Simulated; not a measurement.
Input (wB97X/def2-TZVPD):

Input:
```yaml
crystal:
  periodic: [false, false, false]
  atoms:
    - {symbol: F, position_ang: [0.05224524, -0.11262813, -1.41362780]}
    - {symbol: H, position_ang: [-0.00015039, -0.21968391, -0.48950320]}
    - {symbol: F, position_ang: [-0.05488870, 0.03424499, 1.29652187]}
    - {symbol: H, position_ang: [0.02394154, 0.92513222, 1.54345662]}
basis:
  gaussian:
    orbitals: def2-TZVPD
hamiltonian:
  xc: {name: wB97X}
total_charge: -1
magnetization: {spin_polarized: true, initial_magnetization: 1}
```

Output:

```
Functional definition: wB97X
integrals: 0.02 GiB planned
496 factors; their error is unknown
integrals: 0.06 GiB planned
176 factors; integrals over basis functions are off by at most 1.3e-5 eV
mean field: 0.35 GiB planned
mean field evaluation 1: about -5465.2903 eV, gradient 2.0e1 eV
mean field evaluation 2: about -5465.6519 eV, gradient 2.1e1 eV
mean field evaluation 4: about -5466.6455 eV, gradient 6.1e-1 eV
mean field evaluation 8: about -5466.6535 eV, gradient 6.0e-2 eV
mean field evaluation 16: about -5466.6533 eV, gradient 4.0e-3 eV
integrals: 0.08 GiB planned
a density is far from that of the atoms, so the factors are made again for it
699 factors; integrals over basis functions are off by at most 1.3e-3 eV
180 factors; integrals over basis functions are off by at most 1.3e-5 eV
mean field: 0.41 GiB planned
mean field -5466.65325149 eV, -200.8958015614 hartree, gradient 2.3e-5 eV, S^2 0.750634; 0 other end points of the search recorded, 0 dependent functions left out
reference -5466.65324897 eV, -200.8958014689 hartree; 11, 10 occupied and 87, 88 virtual orbitals, 699 factors
Total energy: -5466.65324897 eV, -200.8958014689 hartree
```

This state (charge -1, doublet) is run at the relaxed geometry of the species with charge 0 and multiplicity 1.
